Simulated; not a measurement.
The same substitution along the group F, Cl, Br.

Calculated with an electronic-structure code (gas phase, PBE0-D4/def2-TZVP geometries, no zero-point term in ΔE). CBS: MP2 limit from def2 TZ/QZ plus the TZ coupled-cluster correction, frozen cores. This one scheme is used for every species. Functionals use def2-TZVPP. For Br outer-core shells are correlated without core-valence functions, which leaves a few kJ/mol of doubt a bond. Scalar relativity is left out up to krypton. One conformer a species, not always the lowest.

```json
{"reaction": "`CO[Si]F` + `N=CCO` → `COCC=N` + `O[Si]F`", "PBE0-D4 (kJ/mol)": "12", "PBE-D4 (kJ/mol)": "13", "r2SCAN-D4 (kJ/mol)": "12"}
{"reaction": "`CO[Si]Cl` + `N=CCO` → `COCC=N` + `O[Si]Cl`", "PBE0-D4 (kJ/mol)": "14", "PBE-D4 (kJ/mol)": "15", "r2SCAN-D4 (kJ/mol)": "13"}
{"reaction": "`CO[Si]Br` + `N=CCO` → `COCC=N` + `O[Si]Br`", "PBE0-D4 (kJ/mol)": "15", "PBE-D4 (kJ/mol)": "16", "r2SCAN-D4 (kJ/mol)": "14"}
```

Question: Give the CCSD(T)/CBS values in the same order. (Best estimate.)

Answer: the program gave: 7, 9, 10 kJ/mol.

Largest T1 diagnostic: 0.015, for `O[Si]F`.

Wall times of runs on species here (4 to 12 atoms): PBE-D4/def2-TZVPP single point (8 runs), 0.9 to 8.5 s each on 2 to 4 threads; PBE0-D4/def2-TZVP vibrational analysis (7 runs), 25 s to 2.8 min each on 2 threads. The processor was Arm Neoverse V1 (where recorded). Some hosts were shared, so the times are rough. The program was a development build.
